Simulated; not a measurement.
Computed with an electronic-structure code on PBE0-D4/def2-TZVP structures; ΔE is electronic, products minus reactants. CBS: MP2 limit from def2 TZ/QZ plus the TZ coupled-cluster correction, frozen cores. DFT in def2-TZVPP. For Ga outer-core shells are correlated without core-valence functions, which leaves a few kJ/mol of doubt a bond. Scalar relativity is left out up to krypton. One conformer a species, not always the lowest.

Reaction (redistribution): `[SH][GaH][SH]` + `C[SiH2]C(O)F` → `[OH][GaH][SH]` + `C[SiH2]C(F)S`

CCSD(T)/CBS gives +15.6 kJ/mol.

Task: Another level gave +17.8 kJ/mol. Which?
A. CCSD(T)/def2-TZVPP
B. PBE0/def2-TZVPP
C. SCS-MP2/def2-TZVPP
D. HF/def2-TZVPP

Result: A. CCSD(T)/def2-TZVPP 17.8, SCS-MP2/def2-TZVPP 13.3, PBE0 26.4, HF/def2-TZVPP 35.9 kJ/mol.

Largest T1 diagnostic among the species: 0.014.

In def2-TZVPP, CCSD(T) changes the Hartree–Fock value by −18.1 kJ/mol (the triples alone add −2.5 kJ/mol) and MP2 changes it by −24.3 kJ/mol. From PBE to PBE0 (25 % exact exchange), in def2-TZVPP and without D4, ΔE moves by +4.6 kJ/mol.

CCSD(T)/CBS has its own doubt, a few kJ/mol and more with outer-core shells, so smaller differences from it don't rank the levels.

Wall times of runs on species here (6 to 12 atoms): PBE0-D4/def2-TZVPP single point (4 runs), 1.8 to 3.8 s each; PBE0-D4/def2-TZVP vibrational analysis (3 runs), 51 s to 3.7 min each. They ran on 2 to 4 threads of Arm Neoverse V1 or Intel Xeon Platinum 8559C (where recorded). Some hosts were shared, so the times are rough. The program was a development build.
